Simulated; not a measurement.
CH$_{5}$O$_{2}$Si (`C[SiH]([O])O`) radical, relaxed with UKS PBE-D4/def2-SVP from a rough embedded geometry. The force threshold is 0.03 eV/Å; the program also tests the step.

The species carries charge 0 and has multiplicity 2.

Start:

```xyz
9

C    -0.125   -1.044   -0.369
Si   -0.303    0.646    0.335
O    -1.786    1.300   -0.164
O     0.999    1.606   -0.327
H    -0.950   -1.715    0.051
H     0.830   -1.541    0.017
H    -0.153   -1.074   -1.461
H    -0.267    0.603    1.761
H     1.755    1.219    0.158
```

**Question.** By how much does the energy fall, and how many steps does the optimiser take? (An estimate is asked.)

**Answer.** Computed: 44.07 kJ/mol, in 21 steps, 3 of them rejected.

**Question.** Which bonds change most? (Best estimate.)

**Answer.** Computed: Si2–H8 from 1.427 to 1.535 Å; Si2–O4 from 1.747 to 1.675 Å; Si2–O3 from 1.696 to 1.654 Å; C1–Si2 from 1.840 to 1.876 Å.

**Question.** Give the relaxed structure. (Best estimate.)

**Answer.** Computed: 
```xyz
9

C    -0.196   -1.204   -0.385
Si   -0.154    0.546    0.289
O    -1.496    1.472    0.006
O     1.334    1.168   -0.164
H    -1.098   -1.733   -0.022
H     0.712   -1.751   -0.062
H    -0.214   -1.178   -1.493
H    -0.339    0.561    1.813
H     1.451    2.118    0.018
```
